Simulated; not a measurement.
Reactions of AlF$_{2}$H$_{3}$OSiZn, SMILES `[F][Al]([F])[Zn][O][SiH3]`.

Isolated molecules relaxed with PBE0-D4/def2-TZVP; ΔE leaves out vibrations. CCSD(T)/CBS is the MP2 limit (def2-TZVPP, def2-QZVPP) plus CCSD(T) − MP2 in def2-TZVPP, frozen cores. This one scheme is used for every species. DFT in def2-TZVPP. For Se outer-core shells are correlated without core-valence functions, which leaves a few kJ/mol of doubt a bond. Scalar relativity is left out up to krypton. One conformer a species, not always the lowest. Close contacts that the SMILES don't draw, and that count in the energies: F···Al 2.03 Å in `[F][Al]([F])[O]CC(F)(F)F`.

```
                                                                                   reaction  ωB97M-V (kcal/mol)  B2PLYP (kcal/mol)  HF/CBS(def2) (kcal/mol)  ωB97X-V (kcal/mol)  CCSD(T)/CBS(def2) (kcal/mol)
                `[F][Al]([F])[Zn][O][SiH3]` + CH₃OH → `C[O][Al]([F])[F]` + `[SiH3][O][ZnH]`               -18.3              -19.4                    -20.8               -18.4                         -18.1
       `[F][Al]([F])[Zn][O][SiH3]` + `O[SiH3]` → `[F][Al]([F])[O][SiH3]` + `[SiH3][O][ZnH]`               -24.3              -25.5                    -28.9               -24.5                         -24.7
 `[F][Al]([F])[Zn][O][SiH3]` + `OCC(F)(F)F` → `[F][Al]([F])[O]CC(F)(F)F` + `[SiH3][O][ZnH]`               -22.3              -21.4                    -21.7               -22.0                         -21.8
      `[F][Al]([F])[Zn][O][SiH3]` + `N[SiH3]` → `[NH2][Zn][O][SiH3]` + `[F][Al]([F])[SiH3]`                20.5               18.8                     23.3                18.1                          17.8
`[F][Al]([F])[Zn][O][SiH3]` + `CN(C)[SiH3]` → `C[N](C)[Zn][O][SiH3]` + `[F][Al]([F])[SiH3]`                23.9               21.7                     25.8                21.2                          21.2
                    `[F][Al]([F])[Zn][O][SiH3]` + H₂O → `[OH][Zn][O][SiH3]` + `[F][AlH][F]`                 7.1                5.2                      4.3                 5.6                           5.8
               `[F][Al]([F])[Zn][O][SiH3]` + `CNC` → `C[N](C)[Zn][O][SiH3]` + `[F][AlH][F]`                14.5               13.4                     16.0                13.6                          12.9
                   `[F][Al]([F])[Zn][O][SiH3]` + H–F → `[F][Al]([F])[F]` + `[SiH3][O][ZnH]`               -29.0              -30.4                    -32.9               -29.2                         -28.7
     `[F][Al]([F])[Zn][O][SiH3]` + `NC1CC1` → `[F][Al]([F])[CH]1CC1` + `[NH2][Zn][O][SiH3]`                -5.1               -6.4                     -2.8                -4.9                          -7.4
            `[F][Al]([F])[Zn][O][SiH3]` + `C[SeH]` → `C[Se][Al]([F])[F]` + `[SiH3][O][ZnH]`               -14.4              -14.2                    -13.9               -14.3                         -14.8
```

Largest T1 diagnostic: 0.016, for `[OH][Zn][O][SiH3]`.

Wall times of runs on species here (2 to 15 atoms): PBE0-D4/def2-TZVPP single point (23 runs), 0.15 to 13 s each on 2 to 4 threads, plus one NVIDIA H100 GPU for 3 of the runs; wB97X-V/def2-TZVPP single point (23 runs), 0.4 to 14 s each on 2 to 4 threads, plus one NVIDIA H100 GPU for 3 of the runs; wB97M-V/def2-TZVPP single point (23 runs), 0.55 to 16 s each on 2 to 4 threads, plus one NVIDIA H100 GPU for 3 of the runs; PBE0-D4/def2-TZVP relaxation (23 runs), 0.76 s to 2.1 min each on 2 to 4 threads, plus one NVIDIA H100 GPU for 3 of the runs; CCSD(T)/def2-QZVPP single point (6 runs), 0.75 to 87 s each on 2 to 4 threads, plus one NVIDIA H100 GPU for one of the runs; PBE0-D4/def2-TZVP vibrational analysis (20 runs), 0.8 s to 2.9 min each on 2 to 4 threads, plus one NVIDIA H100 GPU for 2 of the runs. They ran on various AMD EPYC, Arm Neoverse and Intel Xeon processors (where recorded). Some hosts and some GPUs were shared, and the program was a development build.
